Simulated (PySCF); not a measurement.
# How methods differ on the ionisation energy of Lr⁸⁹⁺

Lr⁸⁹⁺ [Ne] 3s2 3p2 [3p1/2^2, M_J = 0] → Lr⁹⁰⁺ [Ne] 3s2 3p1 [3p1/2^1, M_J = 1/2], as a difference of total energies. Computed with PySCF 2.14 in an even-tempered Gaussian basis (17 s from 41 bohr⁻², ratio 2.4; 15 p from 53 bohr⁻², ratio 2.4; 4 d from 170 bohr⁻², ratio 2.6; 4 f from 260 bohr⁻², ratio 2.6), with the two-component X2C-1e Hamiltonian. Correlated levels: 1s2 frozen; the 50 highest virtual spinors dropped. "Screened" scales the spin-orbit matrix elements by Boettger's factors to mimic the two-electron term; Breit and QED terms are absent.

```tsv
method	ionisation energy (eV)
GHF (spin-free)	13973.4
GMP2 (spin-free)	13974.5
GHF (screened spin-orbit)	15370.4
GMP2 (screened spin-orbit)	15372.3
```

Breit and QED terms and the two-electron picture change are absent.

The spin-free rows relax to the high-spin LS determinant and lack the spin-orbit shift.

The labels give the starting determinants; with spin-orbit coupling the two ends relaxed to ⟨J²⟩ = 0.00, ⟨L²⟩ = 1.41, ⟨S²⟩ = 1.41 and ⟨J²⟩ = 0.75, ⟨L²⟩ = 2.13, ⟨S²⟩ = 0.88.

For comparison: 15300 ± 300 eV (theoretical estimate listed by NIST; NIST Atomic Spectra Database, ionization energies).
